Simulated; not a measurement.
The numbers below are computed, except where a source is named.
The actinium ion Ac16+, configuration [Xe] 4f14 5d5. Level of theory: scalar-relativistic Kohn-Sham, LDA (Slater exchange, Perdew-Wang correlation), spin-polarised, spherical densities, finite nucleus; open shells are filled with parallel spins first (spin-orbit coupling, left out, can overturn this in heavy ions); Fermi nuclear charge, rms radius 5.6697 fm (a radial shooting solver on a logarithmic mesh with Libxc functionals).

Radial electron density D(r) = 4 pi r^2 rho(r):

```
   r/bohr * D(r) (the largest magnitude, 172, reaches the edge; | marks zero)
 0.001905 |            *
 0.002165 |               *
 0.002481 |                 *
 0.002842 |                    *
 0.003256 |                       *
 0.003731 |                          *
 0.004274 |                             *
 0.004858 |                                *
 0.005566 |                                  *
 0.006377 |                                     *
 0.007306 |                                      *
  0.00837 |                                       *
 0.009589 |                                        *
  0.01099 |                                       *
  0.01249 |                                      *
  0.01431 |                                    *
  0.01639 |                                   *
  0.01878 |                                   *
  0.02151 |                                    *
  0.02465 |                                       *
  0.02801 |                                          *
  0.03209 |                                               *
  0.03677 |                                                    *
  0.04212 |                                                      *
  0.04826 |                                                      *
  0.05529 |                                                   *
  0.06284 |                                               *
    0.072 |                                           *
  0.08249 |                                           *
   0.0945 |                                             *
   0.1083 |                                                  *
    0.124 |                                                    *
    0.141 |                                                 *
   0.1615 |                                           *
   0.1851 |                                   *
    0.212 |                               *
   0.2429 |                               *
   0.2783 |                                   *
   0.3188 |                                    *
   0.3624 |                                *
   0.4151 |                         *
   0.4756 |                  *
   0.5449 |            *
   0.6243 |          *
   0.7153 |        *
   0.8129 |       *
   0.9314 |     *
    1.067 |  *
    1.222 | *
    1.401 |*
    1.605 *
    1.824 *
    2.089 *
    2.394 *
    2.743 *
```

D(r) has 4 maxima, at r = 0.00914, 0.0442, 0.124, 0.309 bohr, and minima at 0.0182, 0.0786, 0.221 bohr, inside which lie 1.85, 10.89, 30.14 electrons.

Cost: the calculation behind this needed 0.26 s of wall time on one thread (processor not recorded).
